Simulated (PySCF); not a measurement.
Intended: HCl2Ge (SMILES [Cl][GeH][Cl]), doublet, at a GFN2-xTB geometry, BLYP/6-31G, TDA in PySCF.

Input for PySCF:
```python
from pyscf import gto, scf, dft, tdscf

mol = gto.Mole()
mol.atom = '''
    Cl   -0.552553   -1.706372   -0.356326
    Ge    0.512318    0.002009    0.420049
    Cl   -0.523757    1.703936   -0.407760
    H     1.903101   -0.022888   -0.452117
'''
mol.basis = 'sto-3g'
mol.charge = 0
mol.spin = 1
mol.verbose = 3
mol.build()

mf = dft.UKS(mol)
mf.xc = 'blyp'
mf.kernel()
td = mf.TDA()
td.nstates = 5
td.kernel()
td.analyze()
```

What the program printed (banner, timings and long lists left out):

```
converged SCF energy = -2963.85394862246  <S^2> = 0.75095636  2S+1 = 2.0009561
Excitation energies (eV)
[0.97123282 1.11684669 1.23988183 1.28983529 2.35579948]

** Excitation energies and oscillator strengths **
Excited State   1:      0.97123 eV   1276.57 nm  f=0.0001
Excited State   2:      1.11685 eV   1110.13 nm  f=0.0001
Excited State   3:      1.23988 eV    999.97 nm  f=0.0007
Excited State   4:      1.28984 eV    961.24 nm  f=0.0000
Excited State   5:      2.35580 eV    526.29 nm  f=0.0064
```

Problem. What went wrong, and how is it mended?

Solution. A minimal basis was used for excited states. The run ends without an error and gives excitation energies of 0.97, 1.12, 1.24, 1.29, 2.36 eV, where the correct input gives 2.32, 2.50, 2.78, 3.50, 4.49 eV. Mend: 6-31G.
```diff
 '''
-mol.basis = 'sto-3g'
+mol.basis = '6-31g'
 mol.charge = 0
```
